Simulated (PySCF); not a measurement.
H$_{3}$P$_{2}$ (SMILES [PH]P), doublet, at a GFN2-xTB geometry; M062X/def2-SVPD, IEF-PCM(chloroform) (PySCF).

Here is a job for PySCF.
```python
from pyscf import gto, scf, dft, solvent

mol = gto.Mole()
mol.atom = '''
    P     0.913662   -0.423378    0.454129
    P    -0.840740    0.324072   -0.485073
    H     1.709964    0.586805   -0.097796
    H    -1.077500    1.407410    0.363085
    H    -1.726302   -0.504621    0.198861
'''
mol.basis = 'def2-svpd'
mol.charge = 0
mol.spin = 1
mol.verbose = 3
mol.build()

mf = dft.UKS(mol)
mf.xc = 'm062x'
mf = mf.PCM()
mf.with_solvent.method = 'IEF-PCM'
mf.with_solvent.eps = 4.7113
mf.with_solvent.vdw_scale = 1.1
mf.kernel()
mf.analyze()
```

Task: Write the output that PySCF gives for this input, abridged.

Result: 
```
WARN: PCM is an experimental feature. It is still in testing.
Features and APIs may be changed in the future.

converged SCF energy = -684.213841489636  <S^2> = 0.75475073  2S+1 = 2.0047451
**** MO energy ****
                             alpha | beta                alpha | beta
MO #1   energy= -78.0354623031802  | -78.0313001483886  occ= 1 | 1
MO #2   energy= -78.0315398006215  | -78.0294953073091  occ= 1 | 1
MO #3   energy= -6.85302387924789  | -6.85099961052056  occ= 1 | 1
MO #4   energy= -6.85086174724093  | -6.85059094923431  occ= 1 | 1
MO #5   energy= -4.97689263313817  | -4.96843101729256  occ= 1 | 1
MO #6   energy= -4.96926113822923  | -4.96793110365918  occ= 1 | 1
MO #7   energy= -4.96803518234457  | -4.96706609487164  occ= 1 | 1
MO #8   energy= -4.96791100868123  | -4.96553983692832  occ= 1 | 1
MO #9   energy= -4.96741141566006  | -4.9652797580473   occ= 1 | 1
MO #10  energy= -4.96640117125058  | -4.96004820819908  occ= 1 | 1
MO #11  energy= -0.767755695066622 | -0.75373384466524  occ= 1 | 1
MO #12  energy= -0.636842229498958 | -0.614003955050451 occ= 1 | 1
MO #13  energy= -0.460628273484116 | -0.452718505146702 occ= 1 | 1
MO #14  energy= -0.399574403095292 | -0.394369520377972 occ= 1 | 1
MO #15  energy= -0.387627258194697 | -0.365948960876038 occ= 1 | 1
MO #16  energy= -0.316724106043712 | -0.296780008838632 occ= 1 | 1
MO #17  energy= -0.260307256100828 | -0.0701877841221297 occ= 1 | 0
MO #18  energy= 0.0416745783682031 | 0.0408965923330857 occ= 0 | 0
MO #19  energy= 0.0461670533825935 | 0.0457729247934178 occ= 0 | 0
MO #20  energy= 0.0649871217928197 | 0.0653030629229971 occ= 0 | 0
MO #21  energy= 0.0956173864578163 | 0.100190940298712  occ= 0 | 0
MO #22  energy= 0.125333355958854  | 0.11642733609558   occ= 0 | 0
MO #23  energy= 0.142333854862934  | 0.139555333584509  occ= 0 | 0
MO #24  energy= 0.154741724594768  | 0.153756118043352  occ= 0 | 0
MO #25  energy= 0.164979059992227  | 0.167113397955647  occ= 0 | 0

To work with the spin densities directly, `use mulliken_meta_spin()` only printing them here.

 ** Mulliken spin pop alpha/beta on meta-lowdin orthogonal AOs **
 ** Mulliken Spin Density (per atom)  **
spin density of  0 P =      0.95637
spin density of  1 P =      0.02426
spin density of  2 H =     -0.02338
spin density of  3 H =      0.04393
spin density of  4 H =     -0.00119
 ** Mulliken pop alpha/beta on meta-lowdin orthogonal AOs **
 ** Mulliken atomic charges   ( Nelec_alpha | Nelec_beta ) **
charge of  0P =     -0.04510  (     8.00074      7.04436 )
charge of  1P =      0.01543  (     7.50441      7.48016 )
charge of  2H =      0.00564  (     0.48549      0.50887 )
charge of  3H =      0.01717  (     0.51338      0.46945 )
charge of  4H =      0.00687  (     0.49597      0.49716 )
Dipole moment(X, Y, Z, Debye): -0.45284,  0.83507,  0.37761
```
